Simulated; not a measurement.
## A series of barriers

Four-centre ligand exchange: in every member these bonds form or tighten: C–H, N–Si; these break or loosen: C–Si, H–N. Only the spectator groups change.

Gas-phase electronic energies, without zero-point energy, by CCSD(T) at an estimated basis limit (MP2 extrapolated from triple and quadruple zeta, plus CCSD(T) − MP2 in triple zeta); the program, def2-TZVPP and QZVPP, frozen cores, on PBE0-D4/def2-TZVP structures. Extrapolation: Hartree–Fock as exp(−7.88 √X), correlation as X^−2.97. All energies, in kJ/mol, count from the separated reactants, without counterpoise correction; the start and end structures are the complexes reached by relaxing down from the saddle, and deeper ones may exist. Brackets give SMILES, or, where every atom is bracketed, only which atoms are joined. Steps whose reference was doubtful or whose search ended elsewhere are left out.

| reactants | products | start structure | saddle | end structure |
| --- | --- | --- | --- | --- |
| CH₆Si ([CH3][SiH3]) + NH₃ | SiNH₅ ([NH2][SiH3]) + CH₄ | -9.6 | 219.5 | -52.0 |
| CH₆Si ([CH3][SiH3]) + CH₅N ([CH3][NH2]) | CH₇NSi ([CH3][NH][SiH3]) + CH₄ | -12.1 | 199.9 | -56.6 |
| C₃H₁₀Si (C[SiH](C)C) + NH₃ | C₂H₉NSi (C[SiH](C)N) + CH₄ | -9.6 | 220.6 | -61.9 |
| CH₆Si ([CH3][SiH3]) + C₂H₇N (CNC) | C₂H₉NSi (CN(C)[SiH3]) + CH₄ | -15.4 | ? | -57.8 |
| C₃H₁₅NSi₃ (C[Si](C)(C)N([SiH3])[SiH3]) + NH₃ | C₂H₁₄N₂Si₃ (C[Si](C)(N)N([SiH3])[SiH3]) + CH₄ | -13.8 | 221.4 | -74.5 |

(1) Fit a straight line of the saddle against the end structure to the 4 complete rows, and use it to predict the missing value.

T1 diagnostic: at most 0.011.

For scale, one of the runs: CCSD(T)/def2-TZVPP, 533 basis functions, launched by `dft run in.yaml --threads 4 --pin off --events-out ev --progress --plain --max-ram 66560MiB --backend cuda --devices 0, --max-vram 37GiB`. The run took 69 s on 4 CPU threads of an AMD EPYC 7R13 and a share of one NVIDIA H100 (shared host), with 2.8 GiB of host memory at its peak.

## Answers

(1) Means: x̄ = -61.2, ȳ = 215.3. Σ(x − x̄)(y − ȳ) = -117 and Σ(x − x̄)² = 283.2, so the slope is -0.413 (correlation -0.39, a loose relation). For x = -57.8: y = 215.3 + -0.413 × (-57.8 − (-61.2)) = 213.9 kJ/mol. The calculation gives 187.2 kJ/mol, so the line misses by 26.7 kJ/mol; against a spread of the fitted saddles of 21.5, the line is a poor guide here.

Above its own start structure that saddle lies 202.6 kJ/mol.
